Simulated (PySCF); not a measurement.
**Heavy-atom effects in SMILES O=C=[N][W]([F])([F])([F])([F])[F], CF5NOW**

Geometry (Å), atoms numbered from 1 in this order:
```xyz
9

W     0.0191   -0.0109   -0.8196
N     0.0229   -0.0048    1.1082
C     0.0079    0.0006    2.3233
O    -0.0052    0.0057    3.4795
F     0.0094   -0.0150   -2.6705
F     1.8649   -0.0131   -0.8715
F    -1.8271   -0.0099   -0.8584
F     0.0223    1.8351   -0.8632
F     0.0185   -1.8572   -0.8534
```

Level of theory for the GIAO shieldings: PBE0/pcSseg-1 (x2c-TZVPall-2c with s functions decontracted on W), gas phase, finite nuclei, PBE0-D3(BJ)/def2-SVP geometry (PySCF integrals, density fitting).

Equivalent atoms are averaged.

Isotropic shieldings, spin-free X2C:
```
      atoms  σ (ppm)
         W1     2032
         F5    -33.1
F6/F7/F8/F9    -33.3
         O4    135.5
         N2    104.1
         C3     55.1
```

Q: What does spin–orbit coupling add to each value?

A: 
```csv
atoms,place against the nearest atom past Zn,spin change,"σ, full (ppm)"
W1,itself,+3417,5450
F5,bonded,+4.8,-28.3
F6/F7/F8/F9,bonded,+6.2,-27.1
O4,3 bonds away,-2.4,133.1
N2,bonded,-26.2,77.9
C3,2 bonds away,-4.9,50.2
```

Spin change: spin–orbit X2C less spin-free X2C; at a heavy nucleus it also holds the spin-dependent field terms, which shield all compounds of the element alike (a few ppm at F already). At C3 (2 bonds away): deshielded by 4.9 ppm, so its chemical shift rises against a spin-free estimate.

Q: How much does spin–orbit coupling lower the total energy, and what happens to the HOMO–LUMO gap?

A: With screened-nuclear spin–orbit coupling the energy falls by 323.3 eV, nearly all of it in the cores of the heavy atoms; the gap goes from 5.61 to 5.43 eV.

Run times: of two timed runs behind this (inputs of 9 atoms), the shorter took 2.3 min of wall time and the longer 11 min, on one thread of Arm Neoverse V1. The hosts were shared, so the times are rough.
